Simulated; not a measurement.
Reactions of C₃H₆FNSi, SMILES `C#CN(C)[SiH2]F`.

Computed with an electronic-structure code on PBE0-D4/def2-TZVP structures; ΔE is electronic, products minus reactants. CCSD(T)/CBS adds triple-zeta CCSD(T) − MP2 to the extrapolated MP2 energy (def2 sets, frozen cores). This one scheme is used for every species. Each species was taken in one conformer, which may not be the lowest.

Q: Order these by ΔE at CCSD(T)/CBS, lowest first. (Estimate.)
A. `C#CN(C)[SiH2]F` + `C=N` → `C=N[SiH2]F` + `C#CNC`
B. `C#CN(C)[SiH2]F` + `C=C[SiH2]O` → `C=C[SiH2]O[SiH2]F` + `C#CNC`
C. `C#CN(C)[SiH2]F` + `F[SiH](F)F` → `C#C[Si](F)(F)F` + `CN[SiH2]F`
D. `C#CN(C)[SiH2]F` + `CN[SiH2]O` → `CN([SiH2]O)[SiH2]F` + `C#CNC`
E. `C#CN(C)[SiH2]F` + `COBF` → `COB(F)[SiH2]F` + `C#CNC`

A: C (-0.91 eV), B (-0.62 eV), D (-0.09 eV), A (+0.22 eV), E (+1.09 eV).

Largest T1 diagnostic: 0.013, for `COB(F)[SiH2]F`.

Wall-clock times of runs on species here: PBE0-D4/def2-TZVP vibrational analysis (11 runs), 11 s to 4 min each. They ran on 2 to 4 threads of various AMD EPYC and Arm Neoverse processors (where recorded), plus one NVIDIA H100 GPU for 2 of the runs. Some shared hosts and GPUs; development build.
